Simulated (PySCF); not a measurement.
Gas-phase reaction: 3 Ge(CH₃)₄ ⇌ Ge₃H₈ + 2 C₂H₆ + 2 C₄H₈ (1-butene)

Energies from PySCF, thermal terms from the rigid-rotor harmonic-oscillator model, ideal gas at 1 bar. S°(298 K) at PBE0/def2-TZVP differs from the NASA 1993 table for C₄H₈ (1-butene) (-15 J/mol/K); whether the harmonic model or the table's entry is off was not settled. † marks an energy on the PBE0/def2-TZVP geometry and frequencies; other levels use their own. 6-31G* has spherical d functions here. All species are closed-shell singlets. B3LYP is the form with VWN-RPA correlation. Ge: all electrons, no relativistic terms. The harmonic model lacks anharmonicity and excited electronic states, which grow with temperature; levels with a mode under 35 cm⁻¹ are left out. Internal rotation in Ge(CH₃)₄, Ge₃H₈, C₂H₆, C₄H₈ (1-butene) is treated as a harmonic vibration of one conformer, which makes the entropy rough.

ΔH° and ΔS° at 298 K: B3LYP/6-31G* 263 kJ, 292 J/K; B3LYP/def2-TZVP† 305 kJ, 294 J/K; BLYP/def2-TZVP† 278 kJ, 294 J/K.

Question: With the heat capacities included, give log10 K (1 bar) at 800, 1200, 1400, 1600, 2500 K from B3LYP/6-31G*, B3LYP/def2-TZVP†, BLYP/def2-TZVP†.

Answer: 
```csv
T (K),B3LYP/6-31G*,B3LYP/def2-TZVP†,BLYP/def2-TZVP†
800,-2.9,-5.6,-3.8
1200,2.2,0.4,1.6
1400,3.7,2.0,3.1
1600,4.7,3.2,4.1
2500,7.2,6.2,6.8
```
